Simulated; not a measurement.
Consider the formal exchange of groups at a Te–C bond: `[CH3][AlH][CH2][TeH]` + `C[SiH2]F` → `F[SiH2]C[TeH]` + `[CH3][AlH][CH3]`.

Gas-phase electronic energies from the program, PBE0-D4/def2-TZVP geometries. CCSD(T)/CBS adds triple-zeta CCSD(T) − MP2 to the extrapolated MP2 energy (def2 sets, frozen cores). Elements past krypton have def2 core potentials. For Te outer-core shells are correlated without core-valence functions, which leaves a few kJ/mol of doubt a bond. One conformer a species, not always the lowest. Close contacts that the SMILES don't draw, and that count in the energies: Te···Al 2.86 Å in `[CH3][AlH][CH2][TeH]`.

| species | CCSD(T)/CBS(def2) energy (Eh) |
| --- | --- |
| `[CH3][AlH][CH2][TeH]` | -590.06290 |
| `C[SiH2]F` | -430.00374 |
| `F[SiH2]C[TeH]` | -697.71941 |
| `[CH3][AlH][CH3]` | -322.33576 |

(1) Work out ΔE.

Largest T1 diagnostic among the species: 0.011.

## Answers

(1) ΔE = (-697.71941) + (-322.33576) − (-590.06290) − (-430.00374) = 0.01147 Eh = +7.2 kcal/mol.

In def2-TZVPP, CCSD(T) changes the Hartree–Fock value by +2.6 kcal/mol (the triples alone add +0.7 kcal/mol) and MP2 changes it by +2.9 kcal/mol.

Wall times of runs on species here: CCSD(T)/def2-TZVPP single point (4 runs), 1.9 s to 3.5 min each. They ran on 2 to 4 threads of various AMD EPYC and Arm Neoverse processors (where recorded), plus one NVIDIA H100 GPU for one of the runs. Some shared hosts and GPUs; development build.
